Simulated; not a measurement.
Consider the substitution at a C–F bond: `FC[CH2][GeH3]` + NH₃ → `NC[CH2][GeH3]` + H–F.

Gas-phase electronic energies from the program, PBE0-D4/def2-TZVP geometries. CCSD(T)/CBS is the MP2 limit (def2-TZVPP, def2-QZVPP) plus CCSD(T) − MP2 in def2-TZVPP, frozen cores. This one scheme is used for every species. DFT in def2-TZVPP. B3LYP here is the variant with VWN-RPA as its local correlation; programs differ in this. For Ge outer-core shells are correlated without core-valence functions, which leaves a few kJ/mol of doubt a bond. Scalar relativity is left out up to krypton. Each species was taken in one conformer, which may not be the lowest.

```tsv
level	ΔE (kJ/mol)	difference from CCSD(T)/CBS
PBE-D4	0.3	8.0
r2SCAN-D4	5.2	12.9
B3LYP-D4	4.5	12.2
ωB97X-V	4.0	11.7
ωB97M-V	2.7	10.4
B2PLYP	2.9	10.6
PBE	3.4	11.1
PBE0	-0.1	7.6
B3LYP	9.4	17.1
HF/def2-TZVPP	11.9	19.6
MP2/def2-TZVPP	-12.0	-4.3
CCSD/def2-TZVPP	-3.3	4.4
CCSD(T)/def2-TZVPP	-4.7	3.0
MP2/def2-QZVPP	-13.9	-6.2
MP2/CBS(def2)	-15.0	-7.3
CCSD/CBS(def2)	-6.3	1.4
CCSD(T)/CBS	-7.7	0
```

Largest T1 diagnostic among the species: 0.011.

In def2-TZVPP, CCSD(T) changes the Hartree–Fock value by −16.6 kJ/mol (the triples alone add −1.4 kJ/mol) and MP2 changes it by −23.9 kJ/mol. From PBE to PBE0 (25 % exact exchange), in def2-TZVPP and without D4, ΔE moves by −3.6 kJ/mol.

CCSD(T)/CBS has its own doubt, a few kJ/mol and more with outer-core shells, so smaller differences from it don't rank the levels.

Wall-clock times of runs on species here (2 to 13 atoms): B97M-V/def2-TZVPP single point (3 runs), 0.45 to 6.5 s each; CCSD(T)/def2-TZVPP single point (4 runs), 0.25 s to 3.4 min each. They ran on 2 to 4 threads of various AMD EPYC and Arm Neoverse processors (where recorded). Some hosts were shared, so the times are rough. The program was a development build.
